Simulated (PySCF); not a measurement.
Simulated C 1s region for `CC(OCF)OCF`, binding energy against the vacuum level.

Every computed line was given a Gaussian of 0.5 eV full width at half maximum and an area set by the number of equivalent atoms; the highest printed point is 100. Computed with delta-SCF UKS SCAN, pcX-2 on the ionised atom, pcseg-1 elsewhere, spin-free X2C (PySCF).

(binding energy (eV), intensity): (290.2, 0), (290.3, 1), (290.4, 2), (290.5, 7), (290.6, 15), (290.7, 29), (290.8, 43), (290.9, 51), (291.0, 48), (291.1, 37), (291.2, 23), (291.3, 11), (291.4, 4), (291.5, 1), (291.6, 0), (291.7, 0), (291.8, 0), (291.9, 0), (292.0, 0), (292.1, 0), (292.2, 0), (292.3, 0), (292.4, 0), (292.5, 0), (292.6, 0), (292.7, 0), (292.8, 0), (292.9, 0), (293.0, 0), (293.1, 0), (293.2, 0), (293.3, 0), (293.4, 2), (293.5, 5), (293.6, 12), (293.7, 24), (293.8, 39), (293.9, 49), (294.0, 50), (294.1, 42), (294.2, 30), (294.3, 25), (294.4, 32), (294.5, 52), (294.6, 80), (294.7, 100), (294.8, 100), (294.9, 81), (295.0, 52), (295.1, 27), (295.2, 11), (295.3, 4), (295.4, 1), (295.5, 0)

Task: Count the maxima, the lines and the sites behind this envelope.

Result: The curve has 3 maxima (at 290.9, 294.0 and 294.7 eV). Under it lie 3 lines from 3 inequivalent carbon sites.

Task: Decompose the envelope and assign each component. Numbering: `[CH3:1][CH:2]([O:3][CH2:4][F:5])[O:6][CH2:7][F:8]`.

Result: 
```tsv
position (eV)	relative area	line	atoms	environment
290.93	1	C 1s	C1	methyl carbon
293.96	1	C 1s	C2	sp3 carbon bearing two oxygens
294.75	2	C 1s	C4/C7	sp3 C–F carbon
```

Task: What are the centre and the root-mean-square width of the whole band?

Result: The area-weighted mean of the lines is 293.60 eV. Their own spread about it is 1.57 eV (rms) and each Gaussian has σ = 0.5/2.355 = 0.21 eV; the variances add, which gives 1.59 eV.

The listed C 1s values span 3.82 eV, from C1 (bonded to C and 3 H) to C4/C7 (bonded to F, O and 2 H). Summing the Pauling electronegativity differences to the bonded atoms, each weighted by its formal bond order, gives -1.05 for the lowest site and +1.62 for the highest; no listed site has a larger sum than the highest.

The curve has no shake-up lines and no vibrational structure. Topologically equivalent atoms share the value of their first member; where this conformer doesn't relate them by symmetry, their own values could differ. Geometry: PBE0-D3(BJ)/def2-SVP, one conformer, isolated molecule.

On one thread, Arm Neoverse N1 (aarch64), on a shared host, this took 95 s and 0.74 GiB of memory at its peak.

Shape of the structure used: `[CH3:1][CH:2]([O:3][CH2:4][F:5])[O:6][CH2:7][F:8]`: C1–C2–O3–C4 -178°, C2–O3–C4–F5 -61°, C1–C2–O6–C7 -112°, C2–O6–C7–F8 73°.
